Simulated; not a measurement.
Coupled-cluster diagnostics for CrMe2 (C2H6Cr).

Geometry of the quintet (PBE-D4/def2-TZVP):

```xyz
9

Cr    0.993    0.321    0.280
C     0.092    0.942   -1.413
H    -0.126    0.098   -2.086
H     0.803    1.628   -1.916
H    -0.838    1.490   -1.195
C    -0.094   -0.944    1.412
H    -1.036   -0.478    1.742
H     0.521   -1.179    2.302
H    -0.315   -1.878    0.873
```

Correlated methods freeze 7 core orbitals; core or outer-core shells of Cr are correlated, in sets that lack core-valence functions.

Geometry of the charge 0 triplet (PBE-D4/def2-TZVP):

| atom | x (Å) | y (Å) | z (Å) |
| --- | --- | --- | --- |
| Cr1 | 0.307 | 0.123 | 1.021 |
| C2 | 1.351 | 0.850 | -0.512 |
| H3 | 1.706 | 0.048 | -1.178 |
| H4 | 2.227 | 1.361 | -0.064 |
| H5 | 0.766 | 1.582 | -1.091 |
| C6 | -1.352 | -0.851 | 0.505 |
| H7 | -2.057 | -0.197 | -0.032 |
| H8 | -1.818 | -1.178 | 1.457 |
| H9 | -1.128 | -1.738 | -0.107 |

Task: Estimate the CCSD(T) correlation energy, the shares of MP2 and (T), T1 and the reference's ⟨S²⟩ for: charge 0, quintet, own geometry in def2-TZVP; charge 0, triplet, own geometry in def2-TZVP; charge 1, quartet, vertical in def2-TZVP; and the rough time on 2 threads of Intel Xeon 6975P-C on a shared host.

Result: 
```
                          state      basis  correlation (eV)  MP2 share (%)  (T) share (%)     T1  ⟨S²⟩ (pure)  wall time                                    remarks
charge 0, quintet, own geometry  def2-TZVP           -21.550           91.0            3.5  0.033  6.07 (6.00)       51 s                                          –
charge 0, triplet, own geometry  def2-TZVP           -22.514           88.0            5.1  0.043  3.01 (2.00)       78 s  flagged by the program, spin-contaminated
    charge 1, quartet, vertical  def2-TZVP           -20.849           88.6            3.8  0.055  4.53 (3.75)       74 s                large T1, spin-contaminated
```
Customary marks for T1 are 0.02 (closed shells), 0.045 (open shells) and about 0.05 (3d metals). T1 exceeds 0.02 in 3 of 3 rows and 0.045 in 1; the higher it lies, the less the single-reference result can be trusted.
